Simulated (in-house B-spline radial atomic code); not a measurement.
A run on In⁻ that did not converge. Method: scalar-relativistic (X2C) CAM-B3LYP, spin-polarised, spherical fractional occupations, Fermi nucleus of rms radius 4.6156 fm; computed with a B-spline radial code for spherical atoms.

Command:
```bash
python run_scf.py task.json out
```
Settings (nuclear radius in fm, mass in u):
```
Z                49
configuration    [Kr] 4d10 5s2 5p2
hamiltonian      x2c
method           camb3lyp
spin_polarised   True
nucleus          fermi
rms_radius       4.6156
atomic_mass      114.90388
speed_of_light   137.035999084
```

First and last ten iterations of the last attempt (damped for 15 steps, keeping 80 % of the old Fock matrix, then DIIS):
```
 iter        energy (Eh)    residual
    1       -5879.996691    4.58e-01
    2       -5880.039216    1.75e-01
    3       -5880.828673    1.04e-01
    4       -5880.981449    6.42e-02
    5       -5881.219842    4.19e-02
    6       -5881.274098    2.62e-02
    7       -5881.293631    1.66e-02
    8       -5881.112567    1.83e-02
    9       -5881.291793    9.89e-03
   10       -5881.298102    6.40e-03
  111       -5881.111885    1.84e-02
  112       -5881.111871    1.85e-02
  113       -5881.111943    1.83e-02
  114       -5881.111014    1.86e-02
  115       -5881.110873    1.88e-02
  116       -5881.111537    1.88e-02
  117       -5881.274387    1.61e-02
  118       -5881.298500    6.14e-03
  119       -5881.303113    2.93e-03
  120       -5881.114005    1.89e-02
 not converged after 120 iterations
```

The smallest residual met was 2.9e-03; the threshold is about 5e-07. No energy from this run should be used.Radii and densities under X2C are those of the two-component orbitals, without the picture-change correction, which makes inner s shells of heavy atoms about 5 % too small.

Timing: the calculation behind this lasted 48 s of wall time on one thread (processor not recorded).
